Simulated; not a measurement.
Consider the formal exchange of groups at a B–C bond: `BCB(C)Cl` + GeH₄ → `C[B](Cl)[GeH3]` + `BC`.

Computed with an electronic-structure code on PBE0-D4/def2-TZVP structures; ΔE is electronic, products minus reactants. CBS: MP2 limit from def2 TZ/QZ plus the TZ coupled-cluster correction, frozen cores. This one scheme is used for every species. DFT in def2-TZVPP. B3LYP here is the variant with VWN-RPA as its local correlation; programs differ in this. For Ge outer-core shells are correlated without core-valence functions, which leaves a few kJ/mol of doubt a bond. Scalar relativity is left out up to krypton. One conformer a species, not always the lowest.

```json
{"level": "PBE-D4", "ΔE (kcal/mol)": "6.8", "difference from CCSD(T)/CBS": "-0.2"}
{"level": "r2SCAN-D4", "ΔE (kcal/mol)": "7.8", "difference from CCSD(T)/CBS": "0.8"}
{"level": "PBE0-D4", "ΔE (kcal/mol)": "7.3", "difference from CCSD(T)/CBS": "0.3"}
{"level": "B3LYP-D4", "ΔE (kcal/mol)": "7.3", "difference from CCSD(T)/CBS": "0.3"}
{"level": "ωB97X-V", "ΔE (kcal/mol)": "7.9", "difference from CCSD(T)/CBS": "0.9"}
{"level": "ωB97M-V", "ΔE (kcal/mol)": "8.4", "difference from CCSD(T)/CBS": "1.4"}
{"level": "B2PLYP", "ΔE (kcal/mol)": "7.4", "difference from CCSD(T)/CBS": "0.4"}
{"level": "PBE", "ΔE (kcal/mol)": "6.4", "difference from CCSD(T)/CBS": "-0.6"}
{"level": "r2SCAN", "ΔE (kcal/mol)": "7.7", "difference from CCSD(T)/CBS": "0.7"}
{"level": "PBE0", "ΔE (kcal/mol)": "7.0", "difference from CCSD(T)/CBS": "0.0"}
{"level": "B3LYP", "ΔE (kcal/mol)": "6.7", "difference from CCSD(T)/CBS": "-0.3"}
{"level": "HF/def2-TZVPP", "ΔE (kcal/mol)": "8.0", "difference from CCSD(T)/CBS": "1.0"}
{"level": "MP2/def2-TZVPP", "ΔE (kcal/mol)": "8.3", "difference from CCSD(T)/CBS": "1.3"}
{"level": "SCS-MP2/def2-TZVPP", "ΔE (kcal/mol)": "8.0", "difference from CCSD(T)/CBS": "1.0"}
{"level": "CCSD/def2-TZVPP", "ΔE (kcal/mol)": "7.5", "difference from CCSD(T)/CBS": "0.5"}
{"level": "CCSD(T)/def2-TZVPP", "ΔE (kcal/mol)": "7.6", "difference from CCSD(T)/CBS": "0.6"}
{"level": "HF/def2-QZVPP", "ΔE (kcal/mol)": "8.4", "difference from CCSD(T)/CBS": "1.4"}
{"level": "MP2/def2-QZVPP", "ΔE (kcal/mol)": "8.1", "difference from CCSD(T)/CBS": "1.1"}
{"level": "SCS-MP2/def2-QZVPP", "ΔE (kcal/mol)": "7.9", "difference from CCSD(T)/CBS": "0.9"}
{"level": "HF/CBS(def2)", "ΔE (kcal/mol)": "8.5", "difference from CCSD(T)/CBS": "1.5"}
{"level": "MP2/CBS(def2)", "ΔE (kcal/mol)": "7.7", "difference from CCSD(T)/CBS": "0.7"}
{"level": "CCSD/CBS(def2)", "ΔE (kcal/mol)": "6.9", "difference from CCSD(T)/CBS": "-0.1"}
{"level": "CCSD(T)/CBS", "ΔE (kcal/mol)": "7.0", "difference from CCSD(T)/CBS": "0"}
```

Largest T1 diagnostic among the species: 0.012.

CCSD(T)/CBS has its own doubt, a few kJ/mol and more with outer-core shells, so smaller differences from it don't rank the levels.

Wall-clock times of runs on species here (5 to 12 atoms): PBE-D4/def2-TZVPP single point (4 runs), 0.8 to 2.7 s each on 2 to 4 threads; B97M-V/def2-TZVPP single point (3 runs), 2.3 to 9.5 s each on 2 to 4 threads; B3LYP-D4/def2-TZVPP single point (4 runs), 0.95 to 5.5 s each on 2 to 4 threads; CCSD(T)/def2-QZVPP single point (2 runs), 6.5 to 33 s each on 2 threads, plus one NVIDIA H100 GPU for one of the runs; PBE0-D4/def2-TZVP relaxation (4 runs), 2.5 s to 1.7 min each on 2 to 4 threads; CCSD(T)/def2-TZVPP single point (4 runs), 2.8 s to 2.7 min each on 2 to 4 threads. The processor was Arm Neoverse V1 (where recorded). Some hosts and some GPUs were shared with other jobs. The program was a development build.
